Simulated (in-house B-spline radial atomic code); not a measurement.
Ionising Rf⁴⁺ with different functionals

Computed with an all-electron radial atomic-structure program (B-spline basis): scalar-relativistic (spin-free X2C) Hamiltonian, Fermi nucleus of rms radius 5.95324 fm, spin-polarised at highest spin, spherical fractional occupations for the functionals, the average over the highest-spin determinants for Hartree-Fock. The ionisation energy is the difference of two self-consistent energies, [Rn] 5f14 → [Rn] 5f13, without Breit or QED terms; ε is the level of the shell that loses the electron (its least bound occupied spin orbital). There is no spin-orbit coupling in this Hamiltonian.

Hybrids are left out here: with spherical fractional occupations of an open shell their exact exchange keeps a self-interaction that integer-occupation calculations don't have.

```json
{"method": "Hartree-Fock", "rung": "Hartree-Fock", "ΔSCF (eV)": "62.52", "-ε(5f) (eV)": "66.06"}
{"method": "LDA VWN5", "rung": "LDA", "ΔSCF (eV)": "65.52", "-ε(5f) (eV)": "56.22"}
{"method": "LDA PW92", "rung": "LDA", "ΔSCF (eV)": "?", "-ε(5f) (eV)": "?"}
{"method": "LDA exchange-only", "rung": "LDA", "ΔSCF (eV)": "63.57", "-ε(5f) (eV)": "54.33"}
{"method": "PBE", "rung": "GGA", "ΔSCF (eV)": "65.23", "-ε(5f) (eV)": "55.94"}
{"method": "PBEsol", "rung": "GGA", "ΔSCF (eV)": "65.26", "-ε(5f) (eV)": "55.97"}
{"method": "BLYP", "rung": "GGA", "ΔSCF (eV)": "64.96", "-ε(5f) (eV)": "55.69"}
{"method": "RPBE", "rung": "GGA", "ΔSCF (eV)": "65.17", "-ε(5f) (eV)": "55.88"}
{"method": "PW91", "rung": "GGA", "ΔSCF (eV)": "?", "-ε(5f) (eV)": "?"}
{"method": "BP86", "rung": "GGA", "ΔSCF (eV)": "65.31", "-ε(5f) (eV)": "56.02"}
{"method": "AM05", "rung": "GGA", "ΔSCF (eV)": "65.29", "-ε(5f) (eV)": "55.99"}
{"method": "OLYP", "rung": "GGA", "ΔSCF (eV)": "65.73", "-ε(5f) (eV)": "56.40"}
{"method": "TPSS", "rung": "meta-GGA", "ΔSCF (eV)": "65.14", "-ε(5f) (eV)": "55.86"}
{"method": "SCAN", "rung": "meta-GGA", "ΔSCF (eV)": "65.42", "-ε(5f) (eV)": "56.17"}
{"method": "r2SCAN", "rung": "meta-GGA", "ΔSCF (eV)": "65.52", "-ε(5f) (eV)": "56.26"}
{"method": "revTPSS", "rung": "meta-GGA", "ΔSCF (eV)": "65.14", "-ε(5f) (eV)": "55.85"}
```

(1) What does PW91 give?

(2) What does LDA PW92 give?

(3) How do they compare with the NIST value?

## Answers

(1) ΔSCF 65.31 eV, and -ε(5f) = 56.02 eV.

(2) ΔSCF 65.51 eV, and -ε(5f) = 56.21 eV.

(3) NIST lists 64 eV ± 1.9 (tabulated theory, ground level to ground level). Errors run from -1.48 to +1.73 eV; all lie within about twice that uncertainty, so the table can't rank the methods. Hartree-Fock also lacks correlation.

Timing: 16 timed runs behind this took 0.39 to 0.74 s of wall time each (median 0.43 s), on one thread (processor not recorded).
